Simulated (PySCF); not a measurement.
CH4BeOS, singlet, at a GFN2-xTB geometry (such geometries of metal compounds can be far from the true shape), atoms displaced at random by about 0.03 Å a coordinate.

Input for PySCF:
```python
from pyscf import gto, scf, dft

mol = gto.Mole()
mol.atom = '''
    Be   -0.71323021    0.54732363    0.69181831
    O    -1.74494464    1.31098146    1.14608828
    H    -2.47737483    1.84130389    1.43988533
    S     0.79463893   -0.50840957    0.13876112
    C     0.72050685   -0.61913898   -1.66109755
    H    -0.30075942   -0.89915355   -2.07512037
    H     1.50329266   -1.23387365   -2.05696160
    H     0.87498435    0.46558089   -2.06044184
'''
mol.basis = '6-31g'
mol.verbose = 4
mol.build()

mf = dft.RKS(mol)
mf.xc = 'tpss'
mf.kernel()
g = mf.nuc_grad_method()
grad = g.kernel()
```

Question: Estimate the dipole moment that TPSS/6-31G, gradient in PySCF returns for this input.

Answer: 3.14 D

Question: Estimate the HOMO energy that TPSS/6-31G, gradient returns for this input.

Answer: -5.32 eV

Question: Predict the total energy from TPSS/6-31G, gradient.

Answer: -528.7342 Eh

Question: What HOMO-LUMO gap does TPSS/6-31G, gradient give?

Answer: 5.17 eV

Question: What is the computed number of basis functions (TPSS/6-31G, gradient)?

Answer: 48

Question: What is the computed nuclear repulsion energy (TPSS/6-31G, gradient)?

Answer: 121.8756 Eh
